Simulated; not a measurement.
Input and output for C2H5F3OSn, SMILES `FC(F)(F)C[O][SnH3]`.

```yaml
crystal:
  periodic: [false, false, false]
  atoms:
    - {symbol: F, position_ang: [-2.032118, -1.244376, 2.042778]}
    - {symbol: C, position_ang: [-1.559124, -1.167978, 0.716447]}
    - {symbol: F, position_ang: [-2.635419, -0.785668, -0.095286]}
    - {symbol: F, position_ang: [-1.174096, -2.458672, 0.329557]}
    - {symbol: C, position_ang: [-0.352530, -0.134215, 0.638166]}
    - {symbol: O, position_ang: [0.126597, -0.061805, -0.733483]}
    - {symbol: Sn, position_ang: [1.732184, 1.151597, -1.236232]}
    - {symbol: H, position_ang: [-0.760982, 0.870970, 1.034654]}
    - {symbol: H, position_ang: [0.444746, -0.511213, 1.384372]}
    - {symbol: H, position_ang: [1.256812, 2.826345, -0.812182]}
    - {symbol: H, position_ang: [1.916123, 0.867382, -2.982801]}
    - {symbol: H, position_ang: [3.118764, 0.589567, -0.250293]}
basis:
  gaussian: {orbitals: def2-TZVPD}
hamiltonian: {xc: {name: RPBE}}
accuracy: high
scf: {lower_state_search: full}
```

```sh
$ dft run in.yaml --threads 4 --pin off --events-out ev --progress --plain --max-ram 11315MiB
```

It prints (some lines left out):

```
Functional definition: RPBE
5796 factors; integrals over basis functions are off by at most 2.2e-8 eV
mean field evaluation 1: about -18181.2234 eV, gradient 7.0e1 eV
mean field evaluation 2: about -18181.2150 eV, gradient 7.0e1 eV
mean field evaluation 4: about -18183.7536 eV, gradient 5.6e1 eV
mean field evaluation 8: about -18190.0026 eV, gradient 1.1e0 eV
mean field evaluation 16: about -18190.0042 eV, gradient 4.7e-4 eV
mean field -18190.00420969 eV, -668.4703250785 hartree, gradient 4.0e-8 eV, S^2 0.000000; 0 other end points of the search recorded, 0 dependent functions left out
reference -18190.00421611 eV, -668.4703253143 hartree; 37, 37 occupied and 298, 298 virtual orbitals, 5796 factors
Total energy: -18190.00421611 eV, -668.4703253143 hartree
```

Hardware: 4 threads of an Arm Neoverse V1 on a shared host. Wall time 43 s, peak host memory 3.6 GiB.
